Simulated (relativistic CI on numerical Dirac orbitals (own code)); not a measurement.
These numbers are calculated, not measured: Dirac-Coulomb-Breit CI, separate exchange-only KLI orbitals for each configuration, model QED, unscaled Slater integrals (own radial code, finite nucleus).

The strongest absorption lines from the ground level of an ion, among the configurations computed and to levels below about 1950 eV (vacuum wavelength in Å, gf): 10.269 (0.0012), 10.508 (0.0017), 14.437 (0.57).

Problem. Which ion is it?
A. No LXXIX
B. Lv XCV
C. Ra LXVII
D. No LXXXI

Solution. D. No LXXXI has 22 electrons and the ground level 3s2 3p6 3d4 3P_0; the strongest line goes to 3s2 3p5 3d5 3D°_1. The pattern of lines fixes the number of electrons, and along that sequence the line energies rise steadily with the charge (about as its square where n changes within one kind of shell, about linearly where n is kept but much faster in heavy ions where fine structure, which grows about as Z⁴, sets the gap, and irregularly where shells cross), which fixes Z. Configurations outside the model, such as inner-shell arrays, can give stronger lines. At this charge energies of transitions that change n are usually good to better than 1 %, and those within a shell (Δn = 0) to a few per cent.

LS names give the leading component of a level, which can be under half, so a name can repeat, a term be missing and a line seem to break the LS rules.

Timing: the run behind this took 2.3 s of wall time on one thread (processor not recorded).
